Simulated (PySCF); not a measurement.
C₈H₁₀OSe.
Cartesian coordinates in Å at the PBE0-D3(BJ)/def2-SVP level; atoms count from 1:
```
atom  x, y, z in Å
C1    -3.1777    0.0636   -0.3297
O2    -2.0477   -0.2817   -1.0771
C3    -0.8266   -0.0241   -0.5618
C4     0.2719   -0.3895   -1.3481
C5     1.5690   -0.1653   -0.9049
C6     1.8033    0.4315    0.3402
Se7    3.5358    0.7894    1.0475
C8     4.6368    0.0737   -0.3717
C9     0.7036    0.7938    1.1218
C10   -0.6008    0.5729    0.6836
H11   -3.2274    1.1499   -0.1339
H12   -4.0520   -0.2278   -0.9258
H13   -3.2130   -0.4708    0.6368
H14    0.0828   -0.8543   -2.3177
H15    2.3989   -0.4630   -1.5475
H16    4.4593   -1.0020   -0.5075
H17    4.4712    0.6131   -1.3143
H18    5.6759    0.2275   -0.0507
H19    0.8580    1.2602    2.0988
H20   -1.4313    0.8704    1.3244
```

Level: PBE0/pcSseg-1 in PySCF, non-relativistic, on one gas-phase PBE0-D3(BJ)/def2-SVP geometry that isn't relaxed in the solvent. The solvent is an IEF-PCM continuum (Bondi radii, 1.10 Å for H, scaled by 1.2). Only the electrostatic response of the medium enters. Spin–orbit coupling is left out although an atom past zinc is present.

```
run  E − E(gas) (kcal/mol)  HOMO (eV)  HOMO–LUMO gap (eV)  dipole (D)
gas                   0.00      -5.57                5.24        0.89
  P                  -6.59      -5.74                5.29        1.04
  Q                  -4.66      -5.67                5.28        1.02
```

Task: The runs were made in acetonitrile and chloroform. Which run belongs to which solvent?

Result: P = acetonitrile, Q = chloroform. The dielectric constants are 4.711 (chloroform), 35.69 (acetonitrile), and the energy falls further as ε rises. In this model the ground state sees the solvent through ε alone.

Task: How constant is the ratio of the lowering to (ε − 1)/(2ε + 1)?

Result: 
| solvent | (ε − 1)/(2ε + 1) | E − E(gas) (kcal/mol) | ratio (kcal/mol) | polarisation term (kcal/mol) |
| --- | --- | --- | --- | --- |
| chloroform | 0.356 | -4.66 | -13.1 | -5.14 |
| acetonitrile | 0.479 | -6.59 | -13.8 | -7.57 |

The ratio changes by +5.2 % in size from chloroform to acetonitrile. The polarisation term is half the interaction of the solute with the induced surface charges.

Time: 50 s of wall time. Hardware: x86-64 server, one thread (shared host). This is the whole shielding run at PBE0/pcSseg-1 in acetonitrile, SCF included.
